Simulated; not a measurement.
Start from `CC(C)[O][Sn][Cl]` and change one atom or group to get `CC(C)O[SiH](F)Cl`.

PBE0-D4/def2-TZVP geometries, multiplicity 1. Each molecule was computed in one conformer, which needn't be the lowest.

Elements past krypton have def2 core potentials.

| property | `CC(C)[O][Sn][Cl]` |
| --- | --- |
| HOMO–LUMO gap (PBE/def2-TZVPP) / eV | 3.26 |
| LUMO energy (ωB97M-V/def2-TZVPP) / eV | -0.72 |
| HOMO–LUMO gap (PBE0/def2-TZVPP) / eV | 5.19 |
| size of the dipole moment (B3LYP/def2-TZVPP) / D | 1.86 |
| HOMO energy (B3LYP/def2-TZVPP) / eV | -7.44 |
| size of the dipole moment (ωB97M-V/def2-TZVPP) / D | 1.86 |

What does the change do to each property? (Best estimate.)

The program gave:
```
                                          property  `CC(C)O[SiH](F)Cl`  shift
               HOMO–LUMO gap (PBE/def2-TZVPP) / eV                7.41   4.15
             LUMO energy (ωB97M-V/def2-TZVPP) / eV                2.54   3.26
              HOMO–LUMO gap (PBE0/def2-TZVPP) / eV                9.85   4.66
  size of the dipole moment (B3LYP/def2-TZVPP) / D                1.81  -0.05
               HOMO energy (B3LYP/def2-TZVPP) / eV               -8.59  -1.15
size of the dipole moment (ωB97M-V/def2-TZVPP) / D                1.81  -0.05
```

With PBE0 the HOMO falls by 1.20 eV and the LUMO rises by 3.46 eV, so the gap widens by about 4.66 eV. PBE moves the HOMO by -0.95 eV and ωB97M-V by -1.40 eV. Dipoles are sizes alone; their direction can turn.

B3LYP here is the variant with VWN-RPA as its local correlation; programs differ in this.

Positive LUMOs are unbound, so they and the gaps depend on the basis.

Wall-clock times of runs on species here (13 to 15 atoms): PBE0-D4/def2-TZVPP single point (2 runs), 2.9 s each; wB97M-V/def2-TZVPP single point (2 runs), 4 to 4.6 s each; PBE0-D4/def2-TZVP relaxation (2 runs), 27 s to 2.4 min each. They ran on one NVIDIA H100 GPU, with 2 threads of AMD EPYC 7R13. The hosts and some GPUs were shared, and the program was a development build.
